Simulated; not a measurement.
Neutral beryllium, 4 electrons, occupied as [He] 2s1 3s1 (not the ground configuration). Calculated with a radial shooting solver on a logarithmic mesh with Libxc functionals: scalar-relativistic Kohn-Sham, revPBE, spin-polarised, spherical densities, finite nucleus; open shells are filled with parallel spins first; Fermi nuclear charge, rms radius 2.519 fm.

Normalised radial functions P(r) = r R(r), r in bohr:

```
   r/bohr * 1s down, o 2s up (the largest magnitude, 1.39, reaches the edge; | marks zero, & curves that meet)
  0.04661                             |  o       *
  0.05925                             |  o         *
  0.07532                             |   o           *
  0.09575                             |   o              *
   0.1207                             |    o               *
   0.1535                             |    o                  *
   0.1951                             |     o                   *
   0.2481                             |     o                    *
   0.3154                             |    o                     *
   0.4009                             |   o                    *
   0.5096                             | o                  *
   0.6427                            o|                *
   0.8171                        o    |           *
    1.039                     o       |      *
     1.32                  o          |  *
    1.679                o            |*
    2.134                o            *
    2.691                  o          *
    3.421                     o       *
    4.349                         o   *
    5.529                           o *
    7.028                            o*
    8.935                             &
    11.27                             &
    14.32                             &
    18.21                             &
    23.15                             &
```

1s down: eigenvalue -112.92 eV, 0 radial nodes, <r> = 0.419 bohr, 90 % of the charge inside 0.756 bohr. 2s up: eigenvalue -10.349 eV, 1 radial node at r = 0.589 bohr, <r> = 2.27 bohr, 90 % of the charge inside 3.52 bohr.

Run time: the calculation behind this took 0.07 s of wall time on one thread of Arm Neoverse V2. The host was shared with other jobs.
